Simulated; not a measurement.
Reaction (ligand exchange at a B–N bond): `B[N]([GeH3])C=C` + `BO` → `BOB` + `C=C[NH][GeH3]`

Computed with an electronic-structure code on PBE0-D4/def2-TZVP structures; ΔE is electronic, products minus reactants. CCSD(T)/CBS adds triple-zeta CCSD(T) − MP2 to the extrapolated MP2 energy (def2 sets, frozen cores). This one scheme is used for every species. Functionals use def2-TZVPP. For Ge outer-core shells are correlated without core-valence functions, which leaves a few kJ/mol of doubt a bond. Scalar relativity is left out up to krypton. Each species was taken in one conformer, which may not be the lowest.

| level | ΔE (kJ/mol) |
| --- | --- |
| ωB97X-V | 33.8 |
| HF/def2-TZVPP | 7.2 |
| CCSD/def2-TZVPP | 37.8 |
| SCS-MP2/def2-QZVPP | 36.2 |

Problem. What does CCSD(T)/CBS give? (An estimate is asked.)

Solution. Computed: +41.8 kJ/mol. The listed levels differ from it by -8.0, -34.6, -4.0, -5.6 kJ/mol.

Largest T1 diagnostic among the species: 0.014.

The D4 term adds +7.9 kJ/mol with B3LYP and +4.3 kJ/mol with PBE0; it sums over pairs of atoms, weighted by their polarisabilities, and B3LYP, whose exchange is more repulsive, gets the larger term. In def2-TZVPP, CCSD(T) changes the Hartree–Fock value by +35.9 kJ/mol (the triples alone add +5.3 kJ/mol) and MP2 changes it by +36.6 kJ/mol. From PBE to PBE0 (25 % exact exchange), in def2-TZVPP and without D4, ΔE moves by −5.0 kJ/mol.

B3LYP here is the variant with VWN-RPA as its local correlation; programs differ in this.

CCSD(T)/CBS has its own doubt, a few kJ/mol and more with outer-core shells, so smaller differences from it don't rank the levels.

Wall times of runs on species here (5 to 13 atoms): PBE0-D4/def2-TZVPP single point (4 runs), 0.65 to 9 s each on 2 to 4 threads, plus one NVIDIA H100 GPU for one of the runs; CCSD(T)/def2-QZVPP single point (2 runs), 37 to 71 s each on 2 to 4 threads. They ran on various AMD EPYC, Arm Neoverse and Intel Xeon processors (where recorded). Some hosts and some GPUs were shared, so the times are rough. The program was a development build.
